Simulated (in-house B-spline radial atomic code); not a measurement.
How numerical settings move a run on Fm, [Rn] 5f12 7s2. Computed with an all-electron radial atomic-structure program (B-spline basis): Dirac-Hartree-Fock, average of configuration, Fermi nucleus of rms radius 5.88517 fm.

Command:
```bash
python run_scf.py task.json out
```
Settings of the sound reference run:
```
Z                100
electrons        100
configuration    [Rn] 5f12 7s2
hamiltonian      dirac
method           hf
spin_polarised   False
nucleus          fermi
rms_radius       5.885172
mass_number      257
atomic_mass      257.0951
speed_of_light   137.036
knot_spacing     0.22
spline_order     8
gauss_points     12
box_radius       50
max_iterations   70
damping          0.5
damped_steps     3
diis_vectors     10
tolerance        1e-08
start            Thomas-Fermi
```

Time taken, with all properties: 3.8 s on 1 thread of Arm Neoverse N1, on a shared host.

It converges in 11 iterations to -34863.662278 hartree, with 7s1/2 at -5.54982 eV. The other runs change the listed settings, some to values that make no sense; their results aren't properties of the atom or ion. Radii are in bohr (the nuclear one in fm), a minus after a letter asks for a j subshell, and «unchanged» means within 1e-8 hartree. The run stops when the residual is below 10 × tolerance × max(1, Z/10), or a noise floor if that is larger, and the energy moves by less than 1e-8 × √|E| hartree; so very loose and very tight tolerances often act alike.

```tsv
changed settings	outcome
knot_spacing = 1.4	converged in 11 iterations, energy +1.90e+03 hartree from the reference, 7s1/2 level -7.1e-02 eV (the program warns: 4p1/2 reaches the box edge; 4d3/2 reaches the box edge)
knot_spacing = 0.15	converged in 11 iterations, energy -4.75e-07 hartree from the reference
knot_spacing = 0.1	converged in 11 iterations, energy +3.22e-07 hartree from the reference
damping = 0.8	converged in 12 iterations, energy unchanged, 7s1/2 level +3.5e-06 eV
damped_steps = 1	converged in 10 iterations, energy unchanged, 7s1/2 level +1.6e-05 eV
gauss_points = 8, max_iterations = 50, tolerance = 1e-10	converged in 12 iterations, energy unchanged, 7s1/2 level +7.5e-06 eV
knot_spacing = 0.75	converged in 11 iterations, energy +7.36e+01 hartree from the reference, 7s1/2 level +3.2e-01 eV
damped_steps = 8	converged in 15 iterations, energy unchanged, 7s1/2 level +3.8e-06 eV
electrons = 108, configuration = [Rn] 5f12 7s2 9s2 9p6, max_iterations = 75	converged in 49 iterations to -34862.6343 hartree, a different physical problem (warning: 7s1/2 has a positive eigenvalue: unbound, held by the box)
damped_steps = 0	converged in 10 iterations, energy unchanged, 7s1/2 level +1.1e-06 eV
first_knot = 0.01, max_iterations = 12, damping = 0.8	converged in 12 iterations, energy +4.40e+01 hartree from the reference, 7s1/2 level +6.8e-03 eV
knot_spacing = 0.15, spline_order = 5, first_knot = 0.03, max_iterations = 50, start = bare nucleus	converged in 15 iterations, energy +1.80e+03 hartree from the reference, 7s1/2 level -1.9e-01 eV
knot_spacing = 0.75, max_iterations = 3, tolerance = 1e-10	not converged after 3 iterations, last residual 8.3e-02, last energy +7.36e+01 hartree from the reference
knot_spacing = 0.55	converged in 11 iterations, energy +8.10e+00 hartree from the reference, 7s1/2 level +3.9e-02 eV
knot_spacing = 2	converged in 12 iterations, energy +1.02e+04 hartree from the reference, 7s1/2 level +2.9e+00 eV (the program warns: 2s1/2 reaches the box edge; 3s1/2 reaches the box edge)
speed_of_light = 110.0262	converged in 15 iterations to -38579.3002 hartree, a different physical problem
```

What happens with knot_spacing = 0.75, box_radius = 100, first_knot = 1e-05, max_iterations = 60?

Converged in 11 iterations, energy +4.63e+01 hartree from the reference, 7s1/2 level +1.2e-01 eV.

What happens with damping = 0.95?

Converged in 12 iterations, energy unchanged, 7s1/2 level -3.7e-06 eV.

What happens with electrons = 101, configuration = [Rn] 5f12 7s2 2f1, max_iterations = 50?

Stopped with error: there is no 2f shell.

What happens with knot_spacing = 1?

Converged in 11 iterations, energy +1.15e+03 hartree from the reference, 7s1/2 level +2.3e-01 eV (the program warns: 5s1/2 reaches the box edge; 5p1/2 reaches the box edge).
